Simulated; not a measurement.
Total energies of C₂H₉NSSi (`NCC([SiH3])S`).

Cartesian coordinates in Å:
```
N 1.257 0.508 0.987
C -0.040 1.079 0.672
C -0.663 0.323 -0.489
Si -0.718 -1.544 -0.187
S 0.157 0.655 -2.081
H 1.921 0.738 0.257
H 1.622 0.883 1.853
H -0.687 0.952 1.547
H -0.012 2.154 0.439
H -1.689 0.669 -0.646
H -1.754 -2.129 -1.080
H 0.584 -2.181 -0.504
H -1.094 -1.825 1.225
H 1.117 -0.281 -1.995
```

The species carries charge 0 and has multiplicity 1. The structure was optimised at the PBE0-D4/def2-TZVP level. It is one conformer, not always the lowest. Basis def2-TZVPP.

RPA on PBE orbitals: Hartree–Fock energy of these orbitals -821.89007 Eh, correlation -1.49798 Eh (frozen core).

```tsv
functional	energy without D4 (Eh)	D4 term (kJ/mol)
PBE	-823.62100	-34.7
revPBE	-823.94867	-105.0
BLYP	-824.04506	-76.1
r2SCANh	-823.98376	-9.2
r2SCAN0	-823.97223	-10.1
HSE06 (plane-wave form)	-823.68188	-27.4
BHLYP	-824.03978	-42.2
LC-ωPBE	-823.84683	–
ωB97X-V	-823.98746	–
PBE-QIDH	-823.51867	–
```

**Question.** Give the same for LDA (SPW92), r2SCAN, B97M-V, PBE0, B3LYP, CAM-B3LYP, ωB97M-V, B2PLYP. (Estimate.)

**Answer.** The calculation gave: 
```tsv
functional	energy without D4 (Eh)	D4 term (kJ/mol)
LDA (SPW92)	-820.37106	–
r2SCAN	-823.99225	-8.7
B97M-V	-823.94644	–
PBE0	-823.70415	-29.4
B3LYP	-824.17407	-55.9
CAM-B3LYP	-824.07197	-29.9
ωB97M-V	-824.01192	–
B2PLYP	-823.75664	–
```

B3LYP takes the VWN-RPA correlation (the form of Gaussian; ORCA's B3LYP/G). HSE06 is the plane-wave form, built on full-range PBE exchange. The double hybrids freeze the cores in their second-order part.

LC-ωPBE has ω = 0.4 bohr⁻¹.

Wall-clock times of runs on this molecule (14 atoms): LC-wPBE/def2-TZVPP single point, 2.6 s; PBE0-D4/def2-TZVPP single point, 4.5 s; wB97X-V/def2-TZVPP single point, 7 s; wB97M-V/def2-TZVPP single point, 10 s; PBE0-D4/def2-TZVP relaxation, 62 s; PBE0-D4/def2-TZVP vibrational analysis, 4.2 min. They ran on 4 threads of Intel Xeon Platinum 8488C. The hosts were shared, and the program was a development build.
